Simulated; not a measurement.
Lr3+, 100 electrons, occupied as [Rn] 5f14 (the NIST ground configuration). Calculated with a radial shooting solver on a logarithmic mesh with Libxc functionals: Dirac Kohn-Sham, exchange-only LDA, spin-unpolarised, spherical densities, point nucleus.

Radial electron density D(r) = 4 pi r^2 rho(r):

r (bohr)  D(r) (e/bohr)
0.001696          77.98
0.002318          103.3
0.003166          130.7
0.004291          154.9
0.005862          170.4
0.008009          170.9
0.01094           158.3
0.01495           147.9
0.02042           160.1
0.0279            192.1
0.03811           203.5
0.05207           176.8
0.07113           173.4
0.09718           203.8
0.1328            170.5
0.1799            135.6
0.2458            154.7
0.3358            103.0
0.4588            58.16
0.6268            55.05
0.8562            36.51
1.17              19.96
1.598             8.819
2.183             2.304
2.983            0.2815
4.075           0.01247
5.567         0.0001509

D(r) has 5 maxima, at r = 0.00693, 0.0355, 0.100, 0.242, 0.543 bohr, and minima at 0.0153, 0.0621, 0.176, 0.505 bohr, inside which lie 2.15, 10.69, 30.36, 64.32 electrons.

Run time: the run behind this took 0.33 s of wall time on one thread (processor not recorded).
